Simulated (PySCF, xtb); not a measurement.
C₃H₈OSi₂, SMILES O[Si@@H]1CC=C[SiH2]1.

GFN2-xTB run with xtb at its own geometry gives an orbital gap of 3.47 eV and a dipole moment of 1.17 D.

Coordinates come from a B3LYP-D3(BJ)/def2-SVP optimisation. The structure was generated by enumeration; whether it is a known compound was not checked. The values are those of a single conformer.

Question: What does PBE/def2-TZVP in PySCF give? (An estimate is asked for; the answer gives what the named calculation found.)

Answer: gap 4.59 eV (levels -6.13 and -1.54 eV), dipole 1.49 D.
